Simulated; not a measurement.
A run on C$_{2}$H$_{6}$FNSi (`N=CC(F)[SiH3]`) with other settings.

```yaml
crystal:
  periodic: [false, false, false]
  atoms:
    - {symbol: N, position_ang: [-2.335713, 0.570752, 1.282549]}
    - {symbol: C, position_ang: [-0.931877, -0.130453, 1.453957]}
    - {symbol: C, position_ang: [0.085365, -0.960698, 0.123699]}
    - {symbol: F, position_ang: [1.252743, -2.026865, 0.851901]}
    - {symbol: Si, position_ang: [1.251944, 0.656462, -1.196458]}
    - {symbol: H, position_ang: [-2.768285, 0.468133, 0.083553]}
    - {symbol: H, position_ang: [-0.333704, -0.107086, 2.684110]}
    - {symbol: H, position_ang: [-0.724216, -1.715990, -0.684386]}
    - {symbol: H, position_ang: [2.290669, 1.708803, -0.078835]}
    - {symbol: H, position_ang: [2.314655, -0.228986, -2.431399]}
    - {symbol: H, position_ang: [-0.019832, 1.694676, -2.062813]}
basis:
  gaussian: {orbitals: 6-31G}
total_charge: -1
magnetization: {spin_polarized: true, initial_magnetization: 1}
hamiltonian: {xc: {name: BHLYP}, dispersion: d3bjatm}
output: {forces: true}
```

```sh
$ dft run in.yaml --threads 4 --pin off --events-out ev --progress --plain --max-ram 10444MiB
```

Output, abridged:

```
Functional definition: BHLYP
794 factors; integrals over basis functions are off by at most 2.6e-4 eV
mean field evaluation 1: about -14234.3673 eV, gradient 2.5e1 eV
mean field evaluation 2: about -14219.3836 eV, gradient 6.1e1 eV
mean field evaluation 4: about -14238.3310 eV, gradient 4.0e0 eV
mean field evaluation 8: about -14238.4194 eV, gradient 4.7e-1 eV
mean field evaluation 16: about -14238.4522 eV, gradient 1.4e-1 eV
mean field evaluation 32: about -14238.4408 eV, gradient 2.6e-1 eV
mean field -14238.45311203 eV, -523.2535006971 hartree, gradient 9.7e-6 eV, S^2 0.817474; 4 other end points of the search recorded, 0 dependent functions left out
reference -14238.45329301 eV, -523.2535073477 hartree; 25, 24 occupied and 36, 37 virtual orbitals, 794 factors
Total energy: -14238.76686118 eV, -523.2650307657 hartree
Atom 0 at    -2.335713     0.570752     1.282549 Å, force     4.587318    -2.575795    -2.827801 eV/Å
Atom 1 at    -0.931877    -0.130453     1.453957 Å, force    -2.083178    -0.640182    -0.202839 eV/Å
Atom 2 at     0.085365    -0.960698     0.123699 Å, force    -2.225101    -0.480234     1.831015 eV/Å
Atom 3 at     1.252743    -2.026865     0.851901 Å, force    -2.842745     2.411309    -1.710042 eV/Å
Atom 4 at     1.251944     0.656462    -1.196458 Å, force     0.105578    -0.369716    -0.014767 eV/Å
Atom 5 at    -2.768285     0.468133     0.083553 Å, force     2.180482    -0.100795     4.167283 eV/Å
Atom 6 at    -0.333704    -0.107086     2.684110 Å, force    -2.076407     0.290129    -4.427888 eV/Å
Atom 7 at    -0.724216    -1.715990    -0.684386 Å, force     2.782069     2.210578     2.822081 eV/Å
Atom 8 at     2.290669     1.708803    -0.078835 Å, force    -1.328819    -1.188303    -1.730350 eV/Å
Atom 9 at     2.314655    -0.228986    -2.431399 Å, force    -0.945045     1.465620     1.134787 eV/Å
Atom 10 at    -0.019832     1.694676    -2.062813 Å, force     1.845849    -1.022610     0.958521 eV/Å
Dipole moment:     0.130744    -0.166460    -0.326907 e Å
```

Hardware: 4 threads of an Arm Neoverse V2 on a shared host. Wall time 3.7 s, peak host memory 0.19 GiB.
